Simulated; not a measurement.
Ce XXII, configuration [Kr] 5s1 (not the ground configuration).

Method: Dirac Kohn-Sham, BP86, spin-unpolarised, spherical densities, finite nucleus; Fermi nuclear charge, rms radius 4.8771 fm; computed with a radial shooting solver on a logarithmic mesh with Libxc functionals.

Energy parts (hartree):
total: -8674.3229
kinetic: 9321.7363
electron-nucleus: -20319.1010
Hartree: 2512.6477
exchange-correlation: -189.6060

Orbitals (lengths in bohr, moments of r in powers of bohr; <r^-3> diverges for s and p1/2):
| orbital | occ. | eigenvalue (hartree) | <r^4> | <r^-3> |
|---|---|---|---|---|
| 1s1/2 | 2 | -1500.809 | 1.776e-06 | - |
| 2s1/2 | 2 | -258.7480 | 0.0002909 | - |
| 2p1/2 | 2 | -245.6023 | 0.0001829 | - |
| 2p3/2 | 4 | -229.1662 | 0.0002279 | 7098 |
| 3s1/2 | 2 | -72.00635 | 0.01146 | - |
| 3p1/2 | 2 | -66.46802 | 0.01059 | - |
| 3p3/2 | 4 | -63.17372 | 0.01245 | 1462 |
| 3d3/2 | 4 | -53.58081 | 0.009274 | 241.3 |
| 3d5/2 | 6 | -52.86534 | 0.009749 | 219.5 |
| 4s1/2 | 2 | -29.01097 | 0.2143 | - |
| 4p1/2 | 2 | -26.83240 | 0.2301 | - |
| 4p3/2 | 4 | -25.95001 | 0.2597 | 397.0 |
| 5s1/2 | 1 | -15.38085 | 2.118 | - |

The highest occupied level is 5s1/2 at -418.53 eV. The electron density at the nucleus is 3.838e+05 e/bohr^3. The density falls to 0.001 e/bohr^3 at r = 1.92 bohr.

Timing: the run behind this took 0.13 s of wall time on one thread (processor not recorded).
